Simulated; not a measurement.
trans-V(NH3)2(acac)2 (C10H20N2O4V), relaxed as a quartet with UKS PBE-D4/def2-SVP, starting from the GFN2-xTB geometry. Force threshold 0.03 eV/Å.

Start:

```xyz
37

C    -0.9806    2.0149   -1.8646
C    -0.9039    3.4263   -2.4297
C    -1.9187    1.1385   -2.4246
C    -2.1077   -0.1848   -2.0068
C    -3.1758   -1.0061   -2.7155
C     0.9810   -2.0147    1.8667
C     0.9110   -3.4271    2.4299
C     1.9210   -1.1375    2.4220
C     2.1060    0.1865    2.0046
C     3.1769    1.0084    2.7081
N    -1.4586    0.6501    1.4976
N     1.4496   -0.6519   -1.4892
O    -0.1873    1.7419   -0.9291
O    -1.4711   -0.7638   -1.0909
O     0.1821   -1.7422    0.9356
O     1.4635    0.7654    1.0927
V    -0.0045    0.0004    0.0033
H    -1.1619    0.3879    2.4335
H    -2.3498    0.2105    1.2849
H    -1.5430    1.6607    1.4341
H     1.1304   -0.4380   -2.4300
H     1.5721   -1.6556   -1.3883
H     2.3271   -0.1727   -1.3072
H    -1.6399    3.5910   -3.2101
H    -1.0605    4.1445   -1.6267
H     0.0933    3.5976   -2.8318
H    -2.5394    1.5076   -3.2273
H    -3.6865   -0.4319   -3.4820
H    -3.9014   -1.3596   -1.9849
H    -2.7138   -1.8821   -3.1678
H     1.6187   -3.5762    3.2390
H    -0.0981   -3.6197    2.7905
H     1.1160   -4.1420    1.6348
H     2.5465   -1.5067    3.2209
H     3.6861    0.4366    3.4773
H     2.7176    1.8882    3.1557
H     3.9035    1.3557    1.9754
```

(1) Estimate the energy that the relaxation releases and the steps that it takes.

(2) Does the start keep its bonding and symmetry?

(3) Predict the relaxed structure.

Answers

(1) 0.35 eV, in 6 steps; 30 s on 2 threads of AMD EPYC 7R13 on a shared host and a share (18 GiB) of an NVIDIA H100 80GB HBM3. No frequencies were taken in this run, so the end may be a saddle point.

(2) By distances, no bond broke or formed. The bond that changes most is O16–V17, from 1.98 to 2.02 Å (atoms count from 1). Point group C2 at the start, C2 at the end, both within 0.05 Å.

(3) 
```csv
atom,x (Å),y (Å),z (Å)
C1,-1.010,2.056,-1.916
C2,-0.911,3.469,-2.456
C3,-1.947,1.155,-2.484
C4,-2.156,-0.182,-2.060
C5,-3.214,-1.025,-2.743
C6,1.009,-2.056,1.918
C7,0.914,-3.470,2.455
C8,1.946,-1.155,2.485
C9,2.155,0.182,2.060
C10,3.213,1.025,2.742
N11,-1.441,0.644,1.510
N12,1.438,-0.642,-1.507
O13,-0.208,1.774,-0.951
O14,-1.509,-0.765,-1.113
O15,0.205,-1.774,0.954
O16,1.505,0.765,1.115
V17,-0.002,0.000,0.001
H18,-1.153,0.406,2.469
H19,-2.357,0.207,1.344
H20,-1.570,1.664,1.469
H21,1.137,-0.430,-2.468
H22,1.591,-1.658,-1.447
H23,2.345,-0.181,-1.357
H24,-1.632,3.673,-3.270
H25,-1.076,4.196,-1.634
H26,0.118,3.655,-2.831
H27,-2.572,1.529,-3.308
H28,-3.751,-0.482,-3.544
H29,-3.949,-1.383,-1.993
H30,-2.746,-1.935,-3.175
H31,1.613,-3.665,3.289
H32,-0.123,-3.673,2.795
H33,1.118,-4.195,1.638
H34,2.573,-1.528,3.308
H35,3.747,0.484,3.545
H36,2.747,1.938,3.168
H37,3.952,1.378,1.991
```
Bond lengths: 8 × C–C 1.42 to 1.52 Å; 4 × O–V 2.02 Å; 4 × C–O 1.29 Å; 2 × N–V 2.18 Å; 14 × C–H 1.10 to 1.11 Å; 6 × H–N 1.03 Å.
